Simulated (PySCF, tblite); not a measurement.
The geometries are computed with GFN2-xTB (gas phase). One conformer each, none proved a minimum here. Atom numbers follow the mapped SMILES. Open shells are treated by occupation alone.

Question: Rank these C–Si bonds from shortest to longest.
A. Si4–C5 in `[CH3:1][SiH2:2][O:3][SiH2:4][CH3:5]` with C1–Si2–O3–Si4 2°, Si2–O3–Si4–C5 -2°
B. Si6–C7 in `[CH3:1][C:2]#[C:3]/[CH:4]=[N:5]\[SiH2:6][C:7]#[N:8]` with C4–N5–Si6–C7 4°
C. C3–Si4 in `[CH3:1][O:2][CH2:3][SiH2:4][SiH3:5]` with C1–O2–C3–Si4 -179°, O2–C3–Si4–Si5 41°

Answer: B (1.877 Å), A (1.897 Å), C (1.909 Å).

- 1.877 Å: drawn single, SiH2 silicon to cyano carbon
- 1.897 Å: drawn single, oxygen-bound silicon to Si-methyl carbon
- 1.909 Å: drawn single, sp3 carbon bound to oxygen to SiH2 silicon

Question: Rank these C–N bonds from shortest to longest.
A. C7–N8 in `[CH3:1][SiH2:2][P:3]1[N:4]([CH3:5])[CH:6]=[CH:7][N:8]1[CH3:9]` with C1–Si2–P3–N4 -102°, Si2–P3–N4–C5 131°, P3–N4–C6–C7 -7°, C6–C7–N8–C9 -139°, Si2–P3–N8–C7 87°
B. N1–C2 in `[NH2:1][C:2](=[O:3])/[CH:4]=[CH:5]/[CH2:6][Cl:7]` with H–N1–C2–O3 -177° and -3°, N1–C2–C4–C5 -175°, C4–C5–C6–Cl7 -112°
C. C4–N5 in `[CH3:1][C:2]#[C:3]/[CH:4]=[N:5]\[SiH2:6][C:7]#[N:8]` with C4–N5–Si6–C7 4°
D. N4–C6 in `[CH3:1][NH:2][P:3]1[N:4]([CH3:5])[CH2:6][CH2:7][N:8]1[CH3:9]` with C1–N2–P3–N4 -142°, N2–P3–N4–C5 62°, P3–N4–C6–C7 -34°, N4–C6–C7–N8 41°, C6–C7–N8–C9 -171°

Answer: C (1.264 Å), B (1.357 Å), A (1.404 Å), D (1.447 Å).

- 1.264 Å: drawn double, C=N carbon to C=N nitrogen
- 1.357 Å: drawn single, amide nitrogen to amide carbonyl carbon
- 1.404 Å: drawn single, ends: vinylic carbon bearing nitrogen; nitrogen bonded to 2 C and P, in a 5-membered ring
- 1.447 Å: drawn single, ends: nitrogen bonded to 2 C and P; sp3 carbon bound to nitrogen, in a 5-membered ring

Question: Rank these C–C bonds from shortest to longest.
A. C6–C7 in `[CH3:1][SiH2:2][P:3]1[N:4]([CH3:5])[CH:6]=[CH:7][N:8]1[CH3:9]` with C1–Si2–P3–N4 -102°, Si2–P3–N4–C5 131°, P3–N4–C6–C7 -7°, C6–C7–N8–C9 -139°, Si2–P3–N8–C7 87°
B. C5–C6 in `[NH2:1][C:2](=[O:3])/[CH:4]=[CH:5]/[CH2:6][Cl:7]` with H–N1–C2–O3 -177° and -3°, N1–C2–C4–C5 -175°, C4–C5–C6–Cl7 -112°
C. C2–C3 in `[CH3:1][C:2]#[C:3]/[CH:4]=[N:5]\[SiH2:6][C:7]#[N:8]` with C4–N5–Si6–C7 4°
D. C1–C7 in `[CH2:1]1[CH2:2][CH2:3][C@H:4]2[CH2:5][C@H:6]2[CH2:7]1` with C7–C1–C2–C3 68°, C1–C2–C3–C4 -49°, C2–C3–C4–C5 -54°, C3–C4–C5–C6 110°
E. C3–C5 in `[CH2:1]=[CH:2][C:3]1([CH3:4])[CH2:5][CH2:6][CH2:7]1` with C1–C2–C3–C4 -96°, C2–C3–C5–C6 -131°, C3–C5–C6–C7 11°, C5–C6–C7–C3 -11°, C2–C3–C7–C6 129°
F. C3–C5 in `[CH2:1]=[CH:2][C@H:3]([CH3:4])[CH:5]1[CH2:6][CH2:7]1` with C1–C2–C3–C4 -119°, C2–C3–C5–C6 -153°

Answer: C (1.207 Å), A (1.332 Å), B (1.483 Å), F (1.517 Å), D (1.528 Å), E (1.546 Å).

- 1.207 Å: drawn triple, both ends alkyne carbon
- 1.332 Å: drawn double, both ends vinylic carbon bearing nitrogen, in a 5-membered ring
- 1.483 Å: drawn single, alkene CH carbon to sp3 C–Cl carbon
- 1.517 Å: drawn single, allylic carbon to three-membered-ring carbon
- 1.528 Å: drawn single, both ends ring CH2 carbon, in a 6-membered ring
- 1.546 Å: drawn single, allylic carbon to four-membered-ring carbon, in a 4-membered ring

Question: Order these C–C–C angles, narrowest first.
A. C1–C2–C3 in `[CH3:1][C:2]#[C:3]/[CH:4]=[N:5]\[SiH2:6][C:7]#[N:8]` with C4–N5–Si6–C7 4°
B. C3–C5–C6 in `[CH2:1]=[CH:2][C@H:3]([CH3:4])[CH:5]1[CH2:6][CH2:7]1` with C1–C2–C3–C4 -119°, C2–C3–C5–C6 -153°
C. C4–C5–C6 in `[F:1][CH:2]([F:3])[C:4]1[CH2:5][CH2:6]1` (doublet state) with F1–C2–C4–C5 29°
D. C1–C2–C3 in `[CH2:1]1[CH2:2][CH2:3][C@H:4]2[CH2:5][C@H:6]2[CH2:7]1` with C7–C1–C2–C3 68°, C1–C2–C3–C4 -49°, C2–C3–C4–C5 -54°, C3–C4–C5–C6 110°

Answer: C (58.8°), D (110.0°), B (119.7°), A (179.9°).
